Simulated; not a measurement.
Someone proposes this structure and relaxes it. [BFH]+ (intended: bonds B1–F2, B1–H3), all coordinates scaled by 0.88.

```xyz
3

B     -0.0070     0.0000    -0.0001
F      1.0464     0.0231     0.0116
H     -1.0394    -0.0231    -0.0116
```
Charge +1, spin multiplicity 1.

Calculation: Hartree-Fock/6-31G, restricted.

After 6 energy evaluations the energy has fallen by 2.13 eV and the intended bonds are there. The end point (C∞v): minimum.

Final geometry:
Bond lengths (Å): B1–F2 1.248, B1–H3 1.162; angles (°): F2–B1–H3 180.0.

Bonds are judged by distance (1.2 times the sum of covalent radii, 1.32 for bridging hydrogen, 1.5 where pieces are held stiffly; atoms across a flat four-ring of two O, N, S or halogen bridges, and doubly bridged s-block atoms, are not joined).
